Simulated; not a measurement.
Reactions of CH₇ClOSi₂, SMILES `CO[SiH2][SiH2]Cl`.

Program: an electronic-structure code. Geometries: PBE0-D4/def2-TZVP. ΔE: electronic, gas phase. CBS: MP2 limit from def2 TZ/QZ plus the TZ coupled-cluster correction, frozen cores. This one scheme is used for every species. Functionals use def2-TZVPP. def2 core potentials past Kr. For Sn outer-core shells are correlated without core-valence functions, which leaves a few kJ/mol of doubt a bond. One conformer a species, not always the lowest. Close contacts that the SMILES don't draw, and that count in the energies: Cl···B 2.28 Å in `B[SiH2][SiH2]Cl`.

```csv
reaction,PBE-D4 (kcal/mol),MP2/CBS(def2) (kcal/mol),HF/CBS(def2) (kcal/mol),CCSD(T)/CBS(def2) (kcal/mol)
`CO[SiH2][SiH2]Cl` + H₂ → `[SiH3]Cl` + `CO[SiH3]`,-2.1,-5.8,-13.6,-5.8
`CO[SiH2][SiH2]Cl` + NH₃ → CH₃NH₂ + `O[SiH2][SiH2]Cl`,-3.1,-3.1,-1.7,-2.7
`CO[SiH2][SiH2]Cl` + H₂S → `CO[SiH2]S` + `[SiH3]Cl`,-14.1,-18.7,-18.5,-16.6
`CO[SiH2][SiH2]Cl` + `C=CCN` → `C=CCN[SiH2]Cl` + `CO[SiH3]`,-15.8,-21.6,-21.5,-19.4
`CO[SiH2][SiH2]Cl` + `O[SiH3]` → `CO[SiH2]O[SiH3]` + `[SiH3]Cl`,-26.7,-34.4,-39.4,-33.0
`CO[SiH2][SiH2]Cl` + `[CH3][SnH3]` → `[CH3][SnH2][SiH2]Cl` + `CO[SiH3]`,-6.2,-9.7,-6.8,-8.1
`CO[SiH2][SiH2]Cl` + `C1[SiH2]S1` → `CO[SiH2][SiH3]` + `Cl[SiH]1CS1`,-2.2,-1.3,-0.1,-1.3
`CO[SiH2][SiH2]Cl` + `O[SiH](O)F` → `CO[SiH2]O[SiH](O)F` + `[SiH3]Cl`,-27.2,-34.9,-38.7,-33.6
`CO[SiH2][SiH2]Cl` + `SS` → `SS[SiH2]Cl` + `CO[SiH3]`,-14.5,-19.6,-16.0,-16.8
`CO[SiH2][SiH2]Cl` + `B[SiH2][SiH3]` → `B[SiH2][SiH2]Cl` + `CO[SiH2][SiH3]`,-1.1,1.0,11.1,2.1
```

Largest T1 diagnostic: 0.014, for `B[SiH2][SiH3]`.

Wall-clock times of runs on species here (2 to 14 atoms): PBE-D4/def2-TZVPP single point (24 runs), 0.1 to 23 s each on 2 to 4 threads, plus one NVIDIA H100 GPU for 2 of the runs; PBE0-D4/def2-TZVP vibrational analysis (21 runs), 0.15 s to 3.5 min each on 2 to 4 threads, plus one NVIDIA H100 GPU for one of the runs. They ran on various AMD EPYC, Arm Neoverse and Intel Xeon processors (where recorded). Some hosts and some GPUs were shared, and the program was a development build.
